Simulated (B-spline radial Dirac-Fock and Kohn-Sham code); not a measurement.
## Diagram lines of At³¹⁺

System: astatine as At³¹⁺ in the configuration [Kr] 4d10 4f8.

Method: Dirac-Fock ΔSCF + Breit + QED. Computed with an atomic code on a B-spline grid. A line energy is the difference of two single-hole energies; the list is a selection of electric-dipole transitions between resolved j subshells. The model has no electron correlation.

```
        line  energy (eV)  wavelength (Å)
 Kβ2' (K-N3)      95075.6         0.13041
Kβ2'' (K-N2)      94914.7         0.13063
  Kβ1 (K-M3)      92330.4         0.13428
  Kβ3 (K-M2)      91741.3         0.13515
  Kα1 (K-L3)      81519.4         0.15209
  Kα2 (K-L2)      78948.6         0.15704
 Lγ3 (L1-N3)      16836.6         0.73640
 Lγ2 (L1-N2)      16675.6         0.74351
 Lγ1 (L2-N4)      16356.0         0.75803
 Lγ5 (L2-N1)      15825.2         0.78346
 Lβ3 (L1-M3)      14091.3         0.87986
 Lβ1 (L2-M4)      13889.8         0.89263
 Lβ2 (L3-N5)      13816.5         0.89736
Lβ15 (L3-N4)      13785.2         0.89940
 Lβ4 (L1-M2)      13502.2         0.91825
 Lβ6 (L3-N1)      13254.4         0.93542
  Lη (L2-M1)      12475.6         0.99381
 Lα1 (L3-M5)      11441.0          1.0837
 Lα2 (L3-M4)      11319.0          1.0954
  Lℓ (L3-M1)       9904.9          1.2518
  Mγ (M3-N5)       3005.6          4.1252
 Mζ1 (M5-N3)       2115.2          5.8615
 Mζ2 (M4-N2)       2076.2          5.9717
```
